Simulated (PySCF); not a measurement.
One ligand changed at a time: L-Cu-X. All species are isolated molecules in the gas phase. One relaxed conformer stands for each flexible species; it need not be the lowest. Multiplicities are imposed; where one is given, others were not computed.

Calculation: B3LYP-D3(BJ)/def2-TZVP // TPSS-D3(BJ)/def2-SVP (PySCF). B3LYP has the VWN-RPA correlation part, as in Gaussian. 

| species | charge on the central atom (meta-Löwdin) (e) | charge on the central atom (Mulliken) (e) | LUMO (eV) | mean distance from the central atom to its bonded neighbours (Å) |
|---|---|---|---|---|
| L = CO, X = H ([Cu(CO)(H)]) | 0.37 | -0.25 | -2.70 | (withheld) |
| L = CO, X = OH ([Cu(CO)(OH)]) | 0.67 | 0.32 | (withheld) | 1.768 |
| L = NH3, X = CN ([Cu(NH3)(CN)]) | 0.43 | 0.06 | (withheld) | 1.893 |
| L = H2O, X = F ([Cu(H2O)(F)]) | (withheld) | 0.39 | -1.72 | (withheld) |
| L = H2O, X = CH3 ([Cu(H2O)(CH3)]) | 0.32 | 0.06 | (withheld) | 1.941 |
| L = H2O, X = H ([Cu(H2O)(H)]) | 0.18 | -0.19 | (withheld) | 1.732 |
| L = CNH, X = CH3 ([Cu(CNH)(CH3)]) | 0.47 | -0.06 | -1.48 | 1.878 |
| L = C2H4, X = CH3 ([Cu(C2H4)(CH3)]) | 0.51 | -0.01 | (withheld) | 2.031 |

### Question
Fill in the missing entries.

### Answer

- L = CO, X = H ([Cu(CO)(H)]), mean distance from the central atom to its bonded neighbours (Å): 1.679
- L = CO, X = OH ([Cu(CO)(OH)]), LUMO (eV): -2.59
- L = NH3, X = CN ([Cu(NH3)(CN)]), LUMO (eV): -1.42
- L = H2O, X = F ([Cu(H2O)(F)]), charge on the central atom (meta-Löwdin) (e): 0.60
- L = H2O, X = F ([Cu(H2O)(F)]), mean distance from the central atom to its bonded neighbours (Å): 1.833
- L = H2O, X = CH3 ([Cu(H2O)(CH3)]), LUMO (eV): -1.17
- L = H2O, X = H ([Cu(H2O)(H)]), LUMO (eV): -1.21
- L = C2H4, X = CH3 ([Cu(C2H4)(CH3)]), LUMO (eV): -1.84
